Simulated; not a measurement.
Values are calculated unless marked as measured or tabulated.
Fr41+, configuration [Kr] 4d10 (the NIST ground configuration).

Code: a radial shooting solver on a logarithmic mesh with Libxc functionals. Model: Dirac Kohn-Sham, XLYP, spin-unpolarised, spherical densities, point nucleus.

Energy parts (hartree):
part                       energy
total                 -23314.2943
kinetic                28013.7824
electron-nucleus      -56501.3498
Hartree                 5536.2997
exchange-correlation    -363.0265

Orbitals (lengths in bohr, moments of r in powers of bohr; <r^-3> diverges for s and p1/2):
orbital,occ.,eigenvalue (hartree),<r^-3>,<r^4>,<1/r>,<r>
1s1/2,2,-3784.890,-,2.618e-07,111.7,0.01479
2s1/2,2,-744.8943,-,0.00003656,27.88,0.06145
2p1/2,2,-719.1851,-,0.00002127,27.79,0.05011
2p3/2,4,-612.2454,28870,0.00003696,21.36,0.05968
3s1/2,2,-232.1952,-,0.001270,10.26,0.1589
3p1/2,2,-220.7191,-,0.001086,10.15,0.1497
3p3/2,4,-196.1063,7112,0.001606,8.470,0.1665
3d3/2,4,-177.8099,1252,0.001026,8.350,0.1441
3d5/2,6,-172.6836,994.7,0.001149,7.995,0.1491
4s1/2,2,-98.75422,-,0.02083,4.708,0.3288
4p1/2,2,-93.68410,-,0.02065,4.619,0.3254
4p3/2,4,-86.23501,2212,0.02802,4.047,0.3524
4d3/2,4,-78.23417,380.7,0.02649,3.915,0.3419
4d5/2,6,-76.71995,298.3,0.02871,3.794,0.3494
4f5/2,0,-67.07019,78.90,0.02168,3.600,0.3209
4f7/2,0,-66.62612,74.94,0.02243,3.556,0.3242
5s1/2,0,-53.93695,-,0.1991,2.555,0.5871
5p1/2,0,-51.58457,-,0.2095,2.499,0.5922
5p3/2,0,-48.68376,877.2,0.2659,2.263,0.6298
5d3/2,0,-44.98217,151.2,0.2856,2.179,0.6360
5d5/2,0,-44.38363,118.5,0.3029,2.129,0.6460

The highest occupied level is 4d5/2 at -2087.7 eV. The density falls to 0.001 e/bohr^3 at r = 0.98 bohr.

Run time: the calculation behind this took 0.12 s of wall time on one thread (processor not recorded).
